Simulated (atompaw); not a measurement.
**Np (Z = 93): one change to a PAW (atompaw) potential, before and after**

| Property | Result |
| --- | --- |
| Element | neptunium (Np) |
| Generator | atompaw 4.2.0.5 |
| Type | PAW |
| Functional | PBEsol |
| Relativity | scalar-relativistic |
| Frozen core | [Rn] |
| Valence charge | 7 |
| Reference configuration | 5f4 6d1.5 7s1.5 7p0 |
| Partial waves | 7s (bound): rc 3.00 bohr; 7s channel at 3.5 Ry: rc 3.00 bohr; 7p (bound, empty): rc 3.00 bohr; 7p channel at 1.45 Ry: rc 3.00 bohr; 6d (bound): rc 3.00 bohr; 6d channel at 3.75 Ry: rc 3.00 bohr; 5f (bound): rc 3.00 bohr; 5f channel at 0.05 Ry: rc 3.00 bohr |
| Local potential | troulliermartins scheme with l = 4 at -0.5 Ry, radius 2.30 bohr |
| Core correction | smooth core density matched at 2.05 bohr |
| Augmentation charge | gaussian compensation charge, radius 2.90 bohr; PAW radius 3.00 bohr; waves and projectors: custom polynom2 7 10 vanderbiltortho |

All-electron outer shells of the reference configuration (PBEsol, scalar-relativistic, ld1.x):

```csv
shell,level (eV),outermost node (bohr),outermost maximum (bohr)
6s,-49.56,0.76,1.32
6p,-23.60,0.87,1.58
7s,-4.17,1.71,3.42
5f,-3.86,0.43,1.02
6d,-2.05,1.05,2.38
7p,-1.05,2.18,4.98
```

Change: local potential troulliermartins scheme with l = 4 at -0.5 Ry, radius 2.68 bohr.

Cutoffs: the cutoffs (Ry, on a coarse ladder) from which the occupation-weighted sum of valence levels, in a spherical-Bessel basis at the reference potential, stays within 10 and 1 mRy of its value at 400 Ry; they do not see the model core or the augmentation charge, which bear on the density cutoff.

What does the change do?

The potential gets neither clearly harder nor softer (18 Ry and 40 Ry → 18 Ry and 40 Ry); both files keep a bound ghost (p, s); the range in which the p phases agree widens (upper end 2.0 → 3.5).

```csv
quantity,base,changed
"cutoff, loose",18 Ry,18 Ry
"cutoff, tight",40 Ry,40 Ry
loose cutoff by channel (10 mRy a level),"s 8 Ry, d 10 Ry, f 12 Ry","s 6 Ry, d 10 Ry, f 12 Ry"
bound ghosts,"s, p","s, p"
s: phases at 3.02 bohr within 0.05 rad from the reference energy up to (Ry; the scan ends near 5),4.2,4.8
p: phases at 3.02 bohr within 0.05 rad from the reference energy up to (Ry; the scan ends near 5),2.0,3.5
d: phases at 3.02 bohr within 0.05 rad from the reference energy up to (Ry; the scan ends near 5),to the end of the scan,to the end of the scan
f: phases at 3.02 bohr within 0.05 rad from the reference energy up to (Ry; the scan ends near 5),1.2,1.2
lowest overlap eigenvalue by channel,"s 0.34, p 0.66, d 0.78, f 1.00","s 0.39, p 0.66, d 0.78, f 1.00"
```

 A true bound ghost makes a file unfit for plane-wave use even where its test errors are small: the radial tests pick states by their node count and pass the ghost by. The cutoffs see the waves, projectors and local potential, not the compensation charge or the core.

The phases are scanned on a grid, which can step over a narrow ghost, so a range of agreement may be shorter than given.

Two timed runs behind this took 10 s of wall time each, on one thread (processor not recorded).
